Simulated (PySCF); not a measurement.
## Po: excitation energy

Po [Xe] 4f14 5d10 6s2 6p4 (3P) → Po [Xe] 4f14 5d10 6s2 6p3 6d1 (5D), as a difference of total energies. Calculation: PySCF 2.14, in aug-cc-pVQZ-PP with ECP60MDF (7s7p5d3f2g, 92 functions); a scalar-relativistic core potential. Correlated levels: valence: 5s2 5p6 5d10 frozen. The calculations carry no spin-orbit coupling.

```
           method  excitation energy (cm⁻¹)
              UHF                     46775
             PBE0                     50684
           r2SCAN                     51130
             BLYP                     51657
             TPSS                     50678
             PW91                     50310
           B2PLYP                     52511
    MP2 (valence)                     50897
SCS-MP2 (valence)                     52404
```

Estimate what PBE gives.

49976 cm⁻¹, closest to PW91 among the rows shown.

Estimate what LDA gives.

52354 cm⁻¹, closest to SCS-MP2 (valence) among the rows shown.

Spin-orbit coupling is strong in these open shells (close to jj coupling). The scalar numbers leave it out and a first-order estimate fails, so it can dominate the gap to the real levels.

The promoted electron is Rydberg-like, and one or two diffuse shells describe it only roughly, which tends to raise the upper state.
